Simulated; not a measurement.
Reactions of CH$_{5}$ClOSi (`C[SiH](O)Cl`).

Calculated with an electronic-structure code (gas phase, PBE0-D4/def2-TZVP geometries, no zero-point term in ΔE). CCSD(T)/CBS adds triple-zeta CCSD(T) − MP2 to the extrapolated MP2 energy (def2 sets, frozen cores). This one scheme is used for every species. Functionals use def2-TZVPP. For Ge, Mg outer-core shells are correlated without core-valence functions, which leaves a few kJ/mol of doubt a bond. Scalar relativity is left out up to krypton. One conformer a species, not always the lowest.

```
                                                            reaction  CCSD/CBS(def2) (kcal/mol)  ωB97X-V (kcal/mol)
      `C[SiH](O)Cl` + `[OH][Mg][SH]` → `C[SiH](O)S` + `[OH][Mg][Cl]`                       -6.3                -6.6
`C[SiH](O)Cl` + `C=C[SiH](O)Cl` → `C=C[Si@H](O)[Si@@H](O)Cl` + `CCl`                       49.6                47.9
         `C[SiH](O)Cl` + `O[SiH](O)O` → `O[SiH](O)O[SiH](O)Cl` + CH₄                      -32.0               -31.4
                           `C[SiH](O)Cl` + H₂S → `O[SiH](S)Cl` + CH₄                      -14.0               -14.1
   `C[SiH](O)Cl` + `OB[CH2][AlH2]` → `C[SiH](O)BO` + `[AlH2][CH2]Cl`                       61.2                60.0
  `C[SiH](O)Cl` + `[SH][GeH2][Cl]` → `O[SiH](Cl)[S][GeH2][Cl]` + CH₄                      -15.9               -15.9
                          `C[SiH](O)Cl` + HCl → `O[SiH](Cl)Cl` + CH₄                      -24.1               -24.2
```

Problem. Give the CCSD(T)/CBS values in the same order. (Best estimate.)

Solution. Computed: -6.2, 49.1, -31.9, -14.4, 61.1, -16.8, -24.1 kcal/mol.

Largest T1 diagnostic: 0.013, for `C[SiH](O)BO`.

Wall times of runs on species here (2 to 14 atoms): PBE0-D4/def2-TZVPP single point (19 runs), 0.2 to 8.5 s each on 2 to 4 threads, plus one NVIDIA H100 GPU for 3 of the runs; PBE0-D4/def2-TZVP vibrational analysis (15 runs), 1.5 s to 2.6 min each on 2 to 4 threads. They ran on various AMD EPYC and Arm Neoverse processors (where recorded). Some hosts and some GPUs were shared with other jobs. The program was a development build.
